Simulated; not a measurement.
Isolated molecules relaxed with PBE0-D4/def2-TZVP; ΔE leaves out vibrations. CBS: MP2 limit from def2 TZ/QZ plus the TZ coupled-cluster correction, frozen cores. DFT in def2-TZVPP. Scalar relativity is left out up to krypton. Each species was taken in one conformer, which may not be the lowest.

Consider the redistribution: `C[CH2][Zn][SH]` + `C[Si](N)(O)[SiH3]` → `C[CH2][Zn][NH2]` + `C[Si](O)([SiH3])S`.

```csv
level,ΔE (kJ/mol)
PBE0-D4,72.1
ωB97X-V,72.5
ωB97M-V,74.7
HF/def2-TZVPP,95.9
SCS-MP2/def2-TZVPP,69.3
HF/CBS(def2),96.1
MP2/CBS(def2),68.2
CCSD/CBS(def2),76.9
```

What does CCSD(T)/CBS give? (Estimate.)

The program gave: +73.3 kJ/mol. The listed levels differ from it by -1.2, -0.8, 1.4, 22.6, -4.0, 22.8, -5.1, 3.6 kJ/mol.

Largest T1 diagnostic among the species: 0.014.

In def2-TZVPP, CCSD(T) changes the Hartree–Fock value by −24.6 kJ/mol (the triples alone add −3.6 kJ/mol) and MP2 by −29.6 kJ/mol. From PBE to PBE0 (25 % exact exchange), in def2-TZVPP and without D4, ΔE moves by +7.5 kJ/mol. The D4 term adds −3.1 kJ/mol with B3LYP and −1.6 kJ/mol with PBE0; it sums over pairs of atoms, weighted by their polarisabilities, and B3LYP, whose exchange is more repulsive, gets the larger term.

B3LYP here is the variant with VWN-RPA as its local correlation; programs differ in this.

Wall-clock times of runs on species here (10 to 14 atoms): PBE0-D4/def2-TZVPP single point (4 runs), 3.6 to 7.5 s each on 2 to 4 threads, plus one NVIDIA H100 GPU for one of the runs; PBE0-D4/def2-TZVP vibrational analysis (2 runs), 2.7 to 7.7 min each on 2 to 4 threads. They ran on various AMD EPYC and Arm Neoverse processors (where recorded). Some hosts and some GPUs were shared, and the program was a development build.
